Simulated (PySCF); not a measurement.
An unknown is described by computed data only.

Formula: C5H6N2.

* Dipole: 3.45 D [PBE0/pcSseg-1]
* 1H NMR: chemical shifts (computed TMS as zero) by class: 8.29 (1 H), 8.24 (1 H), 7.18 (1 H), 6.94 (1 H), 3.36 (2 H) ppm [GIAO PBE0/pcSseg-1]
* Rotational structure: rotational constants A, B, C: 5.858, 2.706, 1.853 GHz [GFN2-xTB]
* NMR, other nuclei: isotropic shieldings of nuclei other than C and H, by class: -96 (1 N), 198 (1 N) ppm [GIAO PBE0/pcSseg-1]
* 13C NMR: chemical shifts (computed TMS as zero) by class: 147.0 (1 C), 144.1 (1 C), 139.6 (1 C), 128.5 (1 C), 122.8 (1 C) ppm [GIAO PBE0/pcSseg-1]

The electronic properties come from PySCF, for the isolated species, density fitting. Levels stand in brackets. Geometry: GFN2-xTB; no solvent, vibrations or thermal averaging. NMR values are class means; diastereotopic atoms form classes of their own.

Question: Give a SMILES that accounts for the data.

Answer: Numbering: `[NH2:1][c:2]1[cH:3][cH:4][cH:5][n:6][cH:7]1`. Its formula, C5H6N2, gives 4 degrees of unsaturation: 1 ring and 3 π bonds in the structure found (Kekulé form). 5 carbons fall into 5 classes; from least to most shielded: aromatic carbon bearing nitrogen [C2] (147.0 ppm), aromatic CH next to a ring nitrogen [C5] (144.1 ppm), aromatic CH next to a ring nitrogen [C7] (139.6 ppm), aromatic CH carbon [C4] (128.5 ppm), aromatic CH carbon [C3] (122.8 ppm). Hydrogen classes from least to most shielded: 1 H on an aromatic CH next to a ring nitrogen, C7 (8.29 ppm), 1 H on an aromatic CH next to a ring nitrogen, C5 (8.24 ppm), 1 H on an aromatic CH carbon, C4 (7.18 ppm), 1 H on an aromatic CH carbon, C3 (6.94 ppm), 2 H on an aniline-type nitrogen, N1 (3.36 ppm). The other shieldings belong to: -96 ppm, pyridine-type nitrogen [N6]; 198 ppm, aniline-type nitrogen [N1]. By its constants the optimised geometry is an asymmetric top. Structure: `c1cncc(c1)N`. Computed isomers that give other values at the same levels: `C=NC(=C)CC#N` (rotational constant A: 4.179 GHz; this holds for the one conformer computed); `[H]/N=C\c1ccc[nH]1` (rotational constant A: 7.941 GHz; this holds for the one conformer computed); `CN[C@@H]1C=C1C#N` (13C chemical shifts (computed TMS as zero) by class: 137.5 (1 C), 120.2 (1 C), 115.8 (1 C), 45.2 (1 C), 37.1 (1 C) ppm). The assignments are read from this structure; whether some other isomer fits the data as well wasn't checked.

The values belong to the conformer `[NH2:1][c:2]1[cH:3][cH:4][cH:5][n:6][cH:7]1`: H–N1–C2–C3 -163°, H–N1–C2–C3 -21°.

Run times: 4 timed runs behind this (inputs of 13 atoms) took 15 to 32 s of wall time each, on one thread of Arm Neoverse N1 or Arm Neoverse V2 (where recorded). Some hosts were shared with other jobs, which can slow a run.
